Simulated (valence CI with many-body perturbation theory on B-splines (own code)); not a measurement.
## U9+: calculated level list

Computed by valence CI with perturbative core correlation (CI+MBPT): five valence electrons over a frozen Dirac-Fock core [Xe] 4f14 5d10, radial functions for each j: 7 s, 7 p, 7 d, 7 f, 4 g, 2 h, with the one-electron correlation potential Σ1, the two-electron term Σ2, the three-electron term Σ3, Breit, model QED; selected CI, second order for the rest, scaled by the run's own slope (own B-spline code, finite nucleus).

No measured spectrum was set against this ion. As an estimate, levels hold to about 250 cm⁻¹ or 0.2 % of their energy and the worst to 1 %, as in measured heavy ions of charge 2 to 7; those with d or f electrons hold less well. Among the levels kept, up to 1800 cm⁻¹ of a level comes from second order outside the variational space, and about a tenth of that is noise between levels of different J, which matters for small intervals.

Levels 46 to 90 of 233, with energies above the lowest level, (6s^2 6p1/2^2 6p3/2) J=3/2. "Leading %" is the weight of the configuration and term that name the level; weights of strongly mixed levels are sums over their largest components and can fall short, so below about 35 % the name and the second component can differ from the true leading terms, or belong to a minority configuration. In the jj column 3d3/2^4 stands for four electrons in 3d with j = 3/2.

```tsv
No.	Configuration	Term	J	E (cm⁻¹)	Leading %	Leading jj	g
46	5f²6s²6p	⁴D°	3/2	252770	39	5f5/2 5f7/2 6s^2 6p1/2 (75 %)	1.212
47	5f²6s²6p	⁴S°	3/2	256300	27	5f7/2^2 6s^2 6p1/2 (81 %)	1.530
48	5f²6s²6p	²F°	5/2	257630	31	5f7/2^2 6s^2 6p1/2 (81 %)	1.144
49	5f6s²6p²	²F°	5/2	258400	32	5f5/2 6s^2 6p3/2^2 (90 %)	1.006
50	5f6s²6p²	²F°	7/2	262520	26	5f5/2 6s^2 6p3/2^2 (68 %)	1.131
51	5f6s²6p²	²D°	3/2	263030	52	5f5/2 6s^2 6p3/2^2 (80 %)	0.809
52	5f6s²6p²	²G°	9/2	264470	29	5f5/2 6s^2 6p3/2^2 (58 %)	1.153
53	5f6s²6p²	²G°	9/2	265990	54	5f7/2 6s^2 6p3/2^2 (58 %)	1.097
54	5f6s²6p²	⁴D°	1/2	267100	45	5f5/2 6s^2 6p3/2^2 (87 %)	0.349
55	5f6s²6p²	⁴G°	11/2	268960	46	5f7/2 6s^2 6p3/2^2 (85 %)	1.168
56	6s6p⁴	⁴P	5/2	270820	25	6s^2 6p1/2^2 6d5/2 (56 %)	1.279
57	5f6s²6p²	²D°	5/2	276740	48	5f7/2 6s^2 6p3/2^2 (70 %)	1.104
58	5f6s²6p²	²P°	3/2	276990	44	5f7/2 6s^2 6p3/2^2 (75 %)	1.168
59	5f6s²6p²	²F°	7/2	277950	50	5f7/2 6s^2 6p3/2^2 (72 %)	1.078
60	5f²6s²6p	²P°	1/2	282490	90	5f7/2^2 6s^2 6p1/2 (73 %)	0.663
61	6s6p⁴	²S	1/2	285480	48	6s 6p1/2^2 6p3/2^2 (85 %)	2.190
62	6s6p⁴	²D	3/2	286330	30	6s 6p1/2^2 6p3/2^2 (76 %)	1.156
63	5f6s²6p²	²F°	5/2	286960	77	5f5/2 6s^2 6p3/2^2 (72 %)	0.888
64	5f6s²6p²	²F°	7/2	290620	72	5f7/2 6s^2 6p3/2^2 (92 %)	1.146
65	5f6s6p³	⁶F	7/2	308680	29	5f5/2 6s 6p1/2^2 6p3/2 (83 %)	1.198
66	5f6s6p³	⁶F	5/2	308940	30	5f5/2 6s 6p1/2^2 6p3/2 (85 %)	1.080
67	5f6s6p³	⁶F	3/2	311990	39	5f5/2 6s 6p1/2^2 6p3/2 (84 %)	1.001
68	5f6s6p³	⁶F	9/2	313010	36	5f5/2 6s 6p1/2^2 6p3/2 (54 %)	1.280
69	5f6s6p³	⁶F	1/2	313510	42	5f5/2 6s 6p1/2^2 6p3/2 (84 %)	-0.183
70	5f²6s²6p	²G°	7/2	320400	36	5f5/2^2 6s^2 6p3/2 (93 %)	0.873
71	5f²6s²6p	⁴H°	9/2	320560	38	5f5/2^2 6s^2 6p3/2 (82 %)	0.919
72	5f6s6p³	⁶F	11/2	320910	43	5f7/2 6s 6p1/2^2 6p3/2 (90 %)	1.325
73	5f²6s²6p	⁴H°	11/2	323680	45	5f5/2 5f7/2 6s^2 6p3/2 (59 %)	1.068
74	5f6s6p³	⁴D	5/2	323880	15	5f7/2 6s 6p1/2^2 6p3/2 (41 %)	1.015
75	5f6s6p³	⁴F	7/2	326040	31	5f7/2 6s 6p1/2^2 6p3/2 (87 %)	1.244
76	5f²6s²6p	⁴G°	9/2	327040	35	5f5/2 5f7/2 6s^2 6p3/2 (93 %)	1.049
77	5f²6s²6p	⁴F°	3/2	327050	42	5f5/2^2 6s^2 6p3/2 (78 %)	0.744
78	5f²6s²6p	⁴I°	13/2	327360	58	5f5/2 5f7/2 6s^2 6p3/2 (78 %)	1.149
79	5f²6s²6p	²H°	11/2	327850	46	5f5/2 5f7/2 6s^2 6p3/2 (68 %)	1.159
80	5f²6s²6p	⁴G°	5/2	328530	58	5f5/2^2 6s^2 6p3/2 (72 %)	0.790
81	5f²6s²6p	⁴D°	1/2	329790	88	5f5/2^2 6s^2 6p3/2 (78 %)	0.061
82	5f²6s²6p	⁴G°	5/2	330780	38	5f5/2^2 6s^2 6p3/2 (60 %)	0.916
83	5f²6s²6p	⁴G°	7/2	331790	33	5f5/2 5f7/2 6s^2 6p3/2 (56 %)	1.080
84	5f²6s²6p	⁴I°	15/2	331940	97	5f7/2^2 6s^2 6p3/2 (75 %)	1.198
85	5f6s6p³	⁴F	9/2	332610	41	5f7/2 6s 6p1/2^2 6p3/2 (56 %)	1.203
86	5f²6s²6p	⁴F°	7/2	333010	39	5f5/2 5f7/2 6s^2 6p3/2 (88 %)	1.111
87	6s²6p²6d	⁴F	3/2	333690	30	6s^2 6p1/2 6p3/2 6d3/2 (83 %)	0.940
88	6s²6p²6d	⁴F	5/2	334630	33	6s^2 6p1/2 6p3/2 6d3/2 (62 %)	1.000
89	5f²6s²6p	⁴D°	3/2	334680	66	5f5/2 5f7/2 6s^2 6p3/2 (90 %)	1.087
90	5f²6s²6p	⁴G°	9/2	335080	52	5f5/2 5f7/2 6s^2 6p3/2 (93 %)	1.161
```

Where two levels of one J and parity lie close, their mixing, g and order are uncertain.

Run time: the calculation behind this took 28 min of wall time on one thread of Intel Xeon at 2.3 GHz. The host was shared, so the time is rough.
